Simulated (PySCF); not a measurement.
Series SiXY, Y = chloro, computed as singlets and as triplets. Isolated molecules, 0 K electronic values unless said otherwise. One relaxed conformer stands for each flexible species; it need not be the lowest. Strings in code marks are SMILES.

The numbers are results of PBE-D3(BJ)/def2-TZVP // PBE0-D3(BJ)/def2-TZVP (PySCF), not measurements. 

```
species                                                                           dipole moment (D)
--------------------------------------------------------------------------------  -----------------
X = chloro, multiplicity 1 (`Cl[Si]Cl` (lower singlet))                                        0.75
X = hydroxy, multiplicity 3 (`O[Si]Cl` (excited triplet; H–O–Si–Cl torsion 91°))                  –
X = amino, multiplicity 3 (`N[Si]Cl` (excited triplet))                                           –
X = silyl, multiplicity 3 (`[SiH3][Si]Cl` (excited triplet))                                   1.14
X = cyano, multiplicity 3 (`N#C[Si]Cl` (excited triplet))                                      3.09
X = mercapto, multiplicity 1 (`S[Si]Cl` (lower singlet; H–S–Si–Cl torsion 0°))                    –
X = vinyl, multiplicity 1 (`C=C[Si]Cl` (lower singlet; C–C–Si–Cl torsion 179°))                   –
X = H, multiplicity 1 (`[SiH]Cl` (lower singlet))                                              0.81
```
